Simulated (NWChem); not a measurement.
|  | SMILES | formula | geometry optimised at |
|---|---|---|---|
| A | C[SiH2]I | CH5ISi | PBE-D3(BJ)/def2-SVP |
| B | [Cl][Mg][I] | MgICl | PBE0/def2-SVP |
| C | COBI | CH4BIO | PBE0/def2-SVP |
| D | [AlH]([F])[I] | AlHIF | PBE0/def2-SVP |

Task: Rank by dipole moment, lowest first, as NWChem gives it at OLYP/def2-SVP; def2 core potentials past Kr. Flexible species stand in one conformer each, which need not be the lowest.

Result: B (0.55 D), D (1.03 D), A (1.90 D), C (2.89 D)
